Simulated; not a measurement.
Values are calculated unless marked as measured or tabulated.
Polarisability of neutral nobelium, [Rn] 5f14 7s2, at imaginary frequency. Code: a radial shooting solver on a logarithmic mesh with Libxc functionals. Model: non-relativistic Kohn-Sham, LDA (Slater exchange, Perdew-Wang correlation), spin-polarised, spherical densities, point nucleus; relativity is left out, which matters for an element this heavy. Response by self-consistent Sternheimer equations with the Hartree and adiabatic LDA kernel.

w (hartree)  alpha1(iw) (bohr^3)  alpha2(iw) (bohr^5)
0.00266                    207.7                 6324
0.0143                     203.9                 6067
0.0360                     184.8                 5072
0.0697                     142.5                 3672
0.118                      91.67                 2453
0.186                      53.13                 1516
0.280                      30.50                869.8
0.413                      18.34                473.7
0.605                      11.64                249.5
0.892                      7.551                127.8
1.35                       4.755                62.92
2.12                       2.762                28.63
3.59                       1.398                11.23
6.94                      0.5438                3.371
17.5                      0.1232               0.5901

Static values: alpha1 = 207.8 bohr^3 (30.80 angstrom^3; uncoupled 398.7), alpha2 = 6334 bohr^5, alpha3 = 147600 bohr^7. C6 = 3510, C8 = 482600, triple-dipole C9 = 526500 atomic units. One-pole (London) frequency 4 C6 / (3 alpha1^2) = 0.108 hartree, against 0.129 for minus the highest occupied eigenvalue. The dipole shielding factor is 0.999, as the force sum rule N/Z = 1.000 demands. Recommended static value: 110 bohr^3 (Schwerdtfeger and Nagle, 2023 table).

Time and hardware: the run behind this took 4.3 s on one thread (processor not recorded).
